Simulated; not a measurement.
Problem. Np LXXXVII, 7 electrons, occupied as [He] 2s2 2p3. Calculated with a radial shooting solver on a logarithmic mesh with Libxc functionals: scalar-relativistic Kohn-Sham, PBE, spin-polarised, spherical densities, finite nucleus; open shells are filled with parallel spins first (spin-orbit coupling, left out, can overturn this in heavy ions); Fermi nuclear charge, rms radius 5.7436 fm. Some entries of the table are withheld. Estimate them.

orbital  occ.  eigenvalue (hartree)  <r^2> (bohr^2)
1s up       1             -4764.229       0.0002530
1s down     1             -4761.698       0.0002527
2s up       1                   (1)        0.003599
2s down     1                   (2)        0.003610
2p up       3                   (3)             (4)
2p down     0                   (5)             (6)
3s up       0             -490.5054         0.01975
3s down     0             -489.0863         0.01982
3p up       0             -450.3327         0.02008
3p down     0             -448.8537         0.02017

Solution. 
(1) 2s up eigenvalue (hartree): -1173.011
(2) 2s down eigenvalue (hartree): -1168.343
(3) 2p up eigenvalue (hartree): -1035.645
(4) 2p up <r^2> (bohr^2): 0.003165
(5) 2p down eigenvalue (hartree): -1030.458
(6) 2p down <r^2> (bohr^2): 0.003180

The run behind this took 0.08 s of wall time on one thread (processor not recorded).
